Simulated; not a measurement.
Task: No+, 101 electrons, occupied as [Hg] 5f14 7s2 6p(up 2.75, down 2.25) (fractional occupations, a model configuration). Method: scalar-relativistic Kohn-Sham, LDA (Slater exchange, Perdew-Wang correlation), spin-polarised, spherical densities, finite nucleus; Fermi nuclear charge, rms radius 5.9 fm (estimated from 0.836 A^(1/3) + 0.57 fm); computed with a radial shooting solver on a logarithmic mesh with Libxc functionals. Some entries of the table are withheld. Estimate them.

orbital  occ.  eigenvalue (Ry)  <r> (bohr)
1s up       1        -11013.23     0.01162
1s down     1        -11013.23     0.01162
2s up       1        -2146.488     0.04873
2s down     1        -2146.486     0.04873
2p up       3        -1709.812     0.04692
2p down     3        -1709.811     0.04692
3s up       1        -559.5575      0.1262
3s down     1        -559.5565      0.1262
3p up       3        -441.1044      0.1329
3p down     3        -441.1034      0.1329
3d up       5        -354.2104      0.1216
3d down     5        -354.2094      0.1216
4s up       1        -151.0621      0.2704
4s down     1        -151.0606      0.2704
4p up       3        -112.5396      0.2961
4p down     3        -112.5379      0.2961
4d up       5        -79.44749      0.3058
4d down     5        -79.44569      0.3058
4f up       7        -46.38495      0.2946
4f down     7        -46.38325      0.2946
5s up       1        -35.55615      0.5453
5s down     1        -35.55302      0.5453
5p up       3        -23.07893      0.6211
5p down     3        -23.07567      0.6210
5d up       5        -11.63194      0.7163
5d down     5        -11.62703      0.7161
6s up       1              (1)       1.201
6s down     1              (2)       1.200
6p up    2.75         -2.72389       1.535
6p down  2.25         -2.70105       1.536
5f up       7         -1.29322       1.036
5f down     7         -1.28071       1.035
7s up       1         -0.85208       3.201
7s down     1         -0.84679       3.213

Result: 
(1) 6s up eigenvalue (Ry): -5.56485
(2) 6s down eigenvalue (Ry): -5.54471

The calculation behind this took 0.48 s on one thread (processor not recorded).
